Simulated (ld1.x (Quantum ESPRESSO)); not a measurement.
**Which change was made? (Pd, RRKJ)**

```json
{
  "Element": "Pd (Z = 46)",
  "Generator": "ld1.x (Quantum ESPRESSO) 7.5",
  "Type": "norm-conserving RRKJ (Kleinman–Bylander form)",
  "Functional": "PW91",
  "Relativity": "scalar-relativistic",
  "Frozen core": "[Kr]",
  "Valence charge": "10",
  "Reference configuration": "4d10 5s0 5p0",
  "Partial waves": "5p (bound, empty): rc 4.20 bohr; 4d (bound): rc 2.15 bohr; 4f channel at -0.05 Ry: rc 4.05 bohr; 5s (bound, empty): rc 2.65 bohr",
  "Local potential": "the s channel",
  "Core correction": "none"
}
```

Cutoffs, loose and tight: the cutoffs (Ry, on a coarse ladder) from which the occupation-weighted sum of valence levels, in a spherical-Bessel basis at the reference potential, stays within 10 and 1 mRy of its value at 400 Ry. They do not see the model core or the augmentation charge, which bear on the density cutoff. Test errors are all-electron minus pseudo excitation energies from the reference, over the configurations 4d9 5s0 5p0; 4d8 5s0 5p0; 4d7 5s0 5p0; 4d8 5s1 5p0; 4d6 5s0 5p0; 4d9 5s1 5p0; 4d9 5s0 5p1; variants that change the core or the reference have their own tests.

The base gives: outcome: generated; cutoff, loose: 40 Ry; cutoff, tight: 50 Ry; bound ghosts: none; largest test error (meV): -1374.

Q: After one change the result is: outcome: generated; cutoff, loose: 90 Ry; cutoff, tight: 140 Ry; bound ghosts: s; largest test error (meV): -268 over the solved tests; 1 of 7 tests not solved or not reliable. Which change was it?
A. core [Ar] 3d10, valence charge 18; reference 4s2 4p6 4d10 5s0 5p0; waves now 4s (bound): rc 1.60 bohr; 4p (bound): rc 1.25 bohr; 4d (bound): rc 1.40 bohr; 4f channel at -0.05 Ry: rc 1.30 bohr; local potential all-electron potential smoothed inside 1.00 bohr (lloc = -1); core correction Bessel-smoothed model core inside 0.65 bohr
B. type TM
C. wave 5p (bound): rc 4.20 bohr becomes 5p (bound): rc 6.18 bohr
D. reference 4d9 5s1 5p0

A: A. The others give: reference 4d9 5s1 5p0 → outcome: generated; cutoff, loose: 40 Ry; cutoff, tight: 50 Ry; bound ghosts: none; largest test error (meV): -827 | type TM → outcome: generated; cutoff, loose: 50 Ry; cutoff, tight: 70 Ry; bound ghosts: none; largest test error (meV): -1845 | wave 5p (bound): rc 4.20 bohr becomes 5p (bound): rc 6.18 bohr → outcome: failed: compute_chi: n is too large.

Cost: 5 timed runs behind this (1 unconverged or failed) lasted 0.09 to 2.9 s of wall time each (median 1.6 s), on one thread (processor not recorded).
